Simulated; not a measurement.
The numbers below are computed, except where a source is named.
All-electron atom: Sg3+ in [Rn] 5f14 6d2 7d1 (not the ground configuration). Level of theory: Dirac Kohn-Sham, PBE, spin-unpolarised, spherical densities, point nucleus; open shells fill j = l - 1/2 first (a radial shooting solver on a logarithmic mesh with Libxc functionals).

Radial electron density D(r) = 4 pi r^2 rho(r):

| r (bohr) | D(r) (e/bohr) |
|---|---|
| 0.001766 | 94.23 |
| 0.002451 | 123.2 |
| 0.003403 | 152.2 |
| 0.004686 | 174.3 |
| 0.006505 | 182.6 |
| 0.00903 | 173.4 |
| 0.01254 | 157.5 |
| 0.0174 | 159.2 |
| 0.02416 | 189.3 |
| 0.03353 | 212.3 |
| 0.04655 | 190.2 |
| 0.06462 | 176.7 |
| 0.08971 | 210.7 |
| 0.1245 | 183.2 |
| 0.1729 | 143.8 |
| 0.2381 | 163.0 |
| 0.3305 | 101.2 |
| 0.4588 | 62.39 |
| 0.6369 | 58.02 |
| 0.8841 | 34.28 |
| 1.227 | 17.27 |
| 1.704 | 6.344 |
| 2.365 | 1.369 |
| 3.283 | 0.3641 |
| 4.558 | 0.3248 |
| 6.327 | 0.1047 |
| 8.783 | 0.006527 |

D(r) has 6 maxima, at r = 0.00640, 0.0338, 0.0964, 0.231, 0.530, 3.98 bohr, and minima at 0.0146, 0.0592, 0.167, 0.466, 3.61 bohr, inside which lie 2.18, 10.63, 30.30, 63.76, 102.20 electrons.

Run time: the run behind this needed 0.27 s of wall time on one thread (processor not recorded).
